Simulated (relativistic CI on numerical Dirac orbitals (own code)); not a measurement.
What each ingredient does to the levels of Es XXII

Base calculation: Dirac-Coulomb-Breit CI, separate exchange-only KLI orbitals for each configuration, model QED (radiative potential, 1s self-energy scaled to tabulated hydrogen-like ionisation energies), unscaled Slater integrals.

CI space (outside the closed core [Kr] 4d10 4f14): 5s²5p⁶5d¹⁰, 5s²5p⁶5d⁹5f, 5s²5p⁶5d⁹6s, 5s²5p⁶5d⁹5g, 5s²5p⁵5d¹⁰5f, 5s²5p⁶5d⁹6p, 5s²5p⁶5d⁹6d, 5s²5p⁵5d¹⁰5g, 5s5p⁶5d¹⁰5f, 5s²5p⁵5d¹⁰6s, 5s²5p⁶5d⁹7s, 5s²5p⁶5d⁹6f, 5s²5p⁶5d⁹7p, 5s²5p⁵5d¹⁰6p, 5s5p⁶5d¹⁰5g, 5s²5p⁶5d⁹7d, 5s²5p⁶5d⁹6g, 5s²5p⁶5d⁹8s. Double excitations out of closed p, d and f shells are left out; levels of such configurations are missing from the list, as are those of other unlisted configurations, and high levels can miss mixing partners.

The lowest level and the first level of each name with at least 55 % of one term (blank where a level has no safe partner in the second run):

```tsv
Level	Base (cm⁻¹)	Shift (cm⁻¹)
5s²5p⁶5d¹⁰ ¹S0	0	0
5s²5p⁶5d⁹6s ³D3	1037051	-1613
5s²5p⁶5d⁹5f ³P°0	1100334	-1148
5s²5p⁶5d⁹5f ³P°1	1113324	-1149
5s²5p⁶5d⁹5f ³H°5	1135656	-1152
5s²5p⁶5d⁹5f ³H°6	1150128	-1166
5s²5p⁶5d⁹5f ³F°3	1151013	-1146
5s²5p⁶5d⁹6s ³D1	1163523	-1394
5s²5p⁶5d⁹5f ³F°4	1175141	-1159
5s²5p⁶5d⁹5f ³G°5	1184362	-1162
5s²5p⁶5d⁹5f ³D°1	1209668	-1162
5s²5p⁶5d⁹5f ³H°4	1257163	-1187
5s²5p⁶5d⁹5f ³G°3	1291410	-1190
5s²5p⁶5d⁹6p ³F°2	1436956	-1330
```

At this charge energies of transitions that change n are usually good to better than 1 %, and those within a shell (Δn = 0) to a few per cent.

Question: One thing was changed in a second run, which moved the levels as shown. Which?
A. configuration mixing switched off
B. non-relativistic limit
C. QED terms removed
D. one mean potential for all configurations
E. Breit term removed

Answer: D. One mean potential for all configurations. One potential for all configurations removes the relaxation of the orbitals, which moves whole configurations and changes the integrals a little.

LS names give the leading component of a level, which can be under half, so a name can repeat, a term be missing and a line seem to break the LS rules.

Cost: of two timed runs behind this, the shorter needed 0.97 s of wall time and the longer 2.2 s, on one thread of Arm Neoverse V1. The hosts were shared with other jobs, which can slow a run.
